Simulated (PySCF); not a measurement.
Molecule: 1,1,1-trifluoro-2,2,2-trichloroethane, C2Cl3F3.

Geometry (Å), atoms numbered from 1 in this order:
```xyz
8

F    -1.4495    0.8790    0.5145
C    -0.5779    0.4328   -0.3742
F    -1.2153   -0.3234   -1.2533
F    -0.0457    1.4659   -1.0057
C     0.5360   -0.3914    0.3348
Cl    1.3528    0.6569    1.4976
Cl   -0.2180   -1.7573    1.1591
Cl    1.6744   -0.9593   -0.8884
```

Spin–spin couplings on one PBE0-D3(BJ)/def2-SVP geometry, PySCF 2.14.0 with density-fitted response routines, gas phase, non-relativistic, equivalent pairs averaged; isotopes ¹⁹F, ¹³C; basis pcJ-1.

Question: How do the couplings (Hz) change with the functional? Times are CPU seconds on shared hosts with different chips, so compare them loosely.

Answer: 
| functional | functions | ¹J(F1,C2) | ¹J(C2,C5) | ²J(F1,F3) | ²J(F1,C5) | core-s |
| --- | --- | --- | --- | --- | --- | --- |
| HF | 228 | -212.9 | 132.3 | 232.3 | 56.1 | 28 |
| LDA | 228 | -365.7 | 69.8 | -28.8 | 37.0 | 15 |
| PBE | 228 | -381.5 | 81.9 | -9.7 | 42.8 | 24 |
| KT2 | 228 | -394.9 | 73.1 | -54.7 | 34.2 | 26 |
| B3LYP | 228 | -351.2 | 89.0 | 45.4 | 44.6 | 56 |
| PBE0 | 228 | -344.3 | 87.4 | 53.7 | 44.5 | 37 |
| B97-2 | 228 | -341.5 | 86.2 | 34.3 | 41.8 | 37 |
| BHandHLYP | 228 | -302.7 | 100.3 | 118.5 | 48.5 | 63 |
| CAM-B3LYP | 228 | -335.7 | 89.0 | 57.8 | 44.5 | 79 |
